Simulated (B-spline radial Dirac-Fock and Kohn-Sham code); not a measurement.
How the binding energies of Po⁴⁵⁺ add up

System: the Po⁴⁵⁺ ion, [Kr] 4d3; nuclear rms radius 5.5628 fm (A = 209).

The run's input, task.json:

```json
{"items": [{
  "Z": 84,
  "q": 45,
  "cfg": [[1, 0, 2], [2, 0, 2], [2, 1, 6], [3, 0, 2], [3, 1, 6], [3, 2, 10], [4, 0, 2], [4, 1, 6], [4, 2, 3]],
  "A": 209,
  "rrms": 5.5628,
  "do": ["binding"]
}]}
```

Run with: `python xray_run.py task.json out`

These are calculated numbers from a B-spline atomic structure program; the model is Dirac-Fock ΔSCF + Breit + QED. Electron correlation is not included. Energies are counted from the vacuum level.

All terms are in eV, carry their sign (relaxation lowers the binding energy) and add up to the binding energy; ⟨r⟩ is the mean radius of the orbital in the initial state.

| subshell | −ε (Koopmans) | relaxation | Breit | self-energy | vacuum polarisation | binding energy | ⟨r⟩ (bohr) |
| --- | --- | --- | --- | --- | --- | --- | --- |
| 1s | 95924.3 | -64.28 | -352.98 | -238.38 | 52.55 | 95321.2 | 0.016 |
| 2s | 19257.4 | -26.59 | -42.77 | -36.78 | 7.70 | 19158.9 | 0.065 |
| 2p1/2 | 18567.1 | -31.50 | -69.55 | -1.75 | 0.61 | 18464.9 | 0.053 |
| 2p3/2 | 16105.6 | -27.22 | -40.02 | -3.14 | -0.25 | 16035.0 | 0.062 |
| 3s | 6334.6 | -6.85 | -8.94 | -8.79 | 1.81 | 6311.8 | 0.166 |
| 3p1/2 | 6029.3 | -7.75 | -14.53 | -0.62 | 0.16 | 6006.5 | 0.157 |
| 3p3/2 | 5454.1 | -6.49 | -8.05 | -0.83 | -0.08 | 5438.7 | 0.172 |
| 3d3/2 | 4967.8 | -8.55 | -6.64 | 0.60 | -0.09 | 4953.1 | 0.150 |
| 3d5/2 | 4847.0 | -8.02 | -4.51 | 0.29 | -0.08 | ? | 0.154 |
| 4s | 2876.5 | -1.02 | -2.79 | -2.77 | 0.57 | 2870.5 | 0.338 |
| 4p1/2 | 2733.9 | -1.13 | -4.42 | -0.19 | 0.05 | 2728.2 | 0.335 |
| 4p3/2 | 2552.4 | -0.94 | -2.42 | -0.26 | -0.03 | 2548.8 | 0.358 |
| 4d | 2326.3 | -1.02 | -1.44 | 0.12 | -0.03 | 2323.9 | 0.353 |

Problem. Which binding energy belongs in the row of 3d5/2?

Solution. 4834.7 eV, the sum of the terms in that row (to rounding).

For the deepest level, K (1s), the Breit terms make up -0.370 % of the binding energy, QED -0.195 % and orbital relaxation -0.067 %.

Spin-orbit splittings: 2p 2429.9 eV, 3p 567.9 eV, 3d 118.4 eV, 4p 179.4 eV.

Going to the tabulated ground configuration of the next ion removes an electron from N4,5 (4d), computed at 2323.9 eV. NIST lists 2345 ± 4 eV as the ionisation energy of this species (theoretical), +21.07 eV from the computed value. Where a p, d or f shell is open in either ion the computed value averages over both j values and all terms, while the table refers to the lowest levels; that difference holds spin-orbit splitting (largest in heavy or highly charged ions), term energies where several electrons share open shells, and correlation, and it can reach 10 % or more.
